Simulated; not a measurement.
Reaction (ligand exchange at the Si–O bond): `C#CO[SiH3]` + `C#CS` → `C#CS[SiH3]` + `C#CO`

Calculated with an electronic-structure code (gas phase, PBE0-D4/def2-TZVP geometries, no zero-point term in ΔE). CBS: MP2 limit from def2 TZ/QZ plus the TZ coupled-cluster correction, frozen cores. This one scheme is used for every species. Functionals use def2-TZVPP. B3LYP here is the variant with VWN-RPA as its local correlation; programs differ in this. Each species was taken in one conformer, which may not be the lowest.

| level | ΔE (kJ/mol) | difference from CCSD(T)/CBS |
| --- | --- | --- |
| PBE-D4 | 16.3 | -13.9 |
| PBE0-D4 | 19.2 | -11.0 |
| B3LYP-D4 | 32.1 | 1.9 |
| r2SCAN0-D4 | 26.6 | -3.6 |
| CAM-B3LYP-D4 | 37.6 | 7.4 |
| revPBE | 18.1 | -12.1 |
| r2SCAN0 | 27.1 | -3.1 |
| BHLYP | 40.2 | 10.0 |
| CAM-B3LYP | 39.6 | 9.4 |
| LC-ωPBE | 26.9 | -3.3 |
| HF/def2-SVP | 38.4 | 8.2 |
| CCSD/def2-SVP | 31.5 | 1.3 |
| HF/def2-TZVPP | 47.2 | 17.0 |
| SCS-MP2/def2-TZVPP | 35.8 | 5.6 |
| MP2/def2-QZVPP | 29.5 | -0.7 |
| SCS-MP2/def2-QZVPP | 35.0 | 4.8 |
| CCSD(T)/CBS | 30.2 | 0 |

Largest T1 diagnostic among the species: 0.013.

Leaving LDA and LC-ωPBE aside and taking each functional with its dispersion term where it has one, the values, not all of them listed here, spread over 22.3 kJ/mol, from revPBE-D4 to CAM-B3LYP-D4. The D4 term adds −3.4 kJ/mol with B3LYP and −1.8 kJ/mol with PBE0; it sums over pairs of atoms, weighted by their polarisabilities, and B3LYP, whose exchange is more repulsive, gets the larger term. In def2-TZVPP, CCSD(T) changes the Hartree–Fock value by −15.1 kJ/mol (the triples alone add −3.0 kJ/mol) and MP2 changes it by −17.1 kJ/mol.

CCSD(T)/CBS has its own doubt, a few kJ/mol and more with outer-core shells, so smaller differences from it don't rank the levels.

Wall-clock times of runs on species here (5 to 8 atoms): CCSD(T)/def2-SVP single point (4 runs), 0.3 to 2.8 s each; PBE-D4/def2-TZVPP single point (4 runs), 0.5 to 3.5 s each; CAM-B3LYP-D4/def2-TZVPP single point (4 runs), 0.55 to 4.4 s each; r2SCAN0-D4/def2-TZVPP single point (4 runs), 1 to 7.5 s each; CCSD(T)/def2-TZVPP single point (4 runs), 2.7 to 71 s each; CCSD(T)/def2-QZVPP single point (2 runs), 33 s to 2.2 min each. They ran on 2 to 4 threads of Arm Neoverse V1 or Arm Neoverse V2 (where recorded). Some hosts were shared, so the times are rough. The program was a development build.
